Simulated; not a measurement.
Reactions of `CC(F)OCF`.

Gas-phase electronic energies from the program, PBE0-D4/def2-TZVP geometries. CBS: MP2 limit from def2 TZ/QZ plus the TZ coupled-cluster correction, frozen cores. This one scheme is used for every species, atoms too. Functionals use def2-TZVPP. No spin–orbit coupling; open shells (•) take unrestricted orbitals. Spin–orbit coupling would lower the free atoms: a little for C, F, O. Elements past krypton have def2 core potentials. Bonds to Hf are less sure, by a few kJ/mol each and by 10 to 20 or more in all where they break to atoms, as the def2 sets lack core-valence functions. One conformer a species, not always the lowest.

| reaction | PBE0-D4 (kcal/mol) | CCSD/CBS(def2) (kcal/mol) | B2PLYP (kcal/mol) | CCSD(T)/CBS(def2) (kcal/mol) |
| --- | --- | --- | --- | --- |
| `CC(F)OCF` → `CC(O)(F)CF` | -5.8 | -6.5 | -4.9 | -6.6 |
| `CC(F)OCF` + `N=CO` → `N=COCF` + `CC(O)F` | 8.8 | 8.8 | 8.9 | 8.8 |
| `CC(F)OCF` → 3 C• + 2 F• + 6 H• + O• | 1134.2 | 1112.0 | 1118.3 | 1129.8 |
| `CC(F)OCF` → `[CH]F` + `CC(O)F` | 91.8 | 85.3 | 86.4 | 86.0 |
| `CC(F)OCF` + NH₃ → `NC(F)OCF` + CH₄ | -0.8 | 1.1 | -0.6 | 0.9 |
| `CC(F)OCF` → `FCOCF` + `[CH2]` (triplet) | 109.8 | 108.0 | 108.1 | 110.7 |
| `CC(F)OCF` + `CF` → `CC(F)OCCF` + H–F | -5.6 | -7.1 | -4.3 | -7.5 |
| `CC(F)OCF` → `CCOC(F)F` | -2.5 | -1.8 | -1.9 | -1.7 |
| `CC(F)OCF` + `[OH][Hf]([F])([SH])[Cl]` → `C[S][Hf]([OH])([F])[Cl]` + `FCOCF` | 11.6 | 12.3 | 11.7 | 11.9 |
| `CC(F)OCF` → `COCF` + `[CH]F` | 107.9 | 101.7 | 101.6 | 102.4 |

Largest T1 diagnostic: 0.018, for `[CH]F`.

Wall times of runs on species here (2 to 15 atoms): PBE0-D4/def2-TZVPP single point (18 runs), 0.15 to 10 s each on 2 to 4 threads, plus one NVIDIA H100 GPU for 2 of the runs; PBE0-D4/def2-TZVP vibrational analysis (16 runs), 1.2 s to 3.9 min each on 2 to 4 threads. They ran on various AMD EPYC, Arm Neoverse and Intel Xeon processors (where recorded). Some hosts and some GPUs were shared with other jobs. The program was a development build.
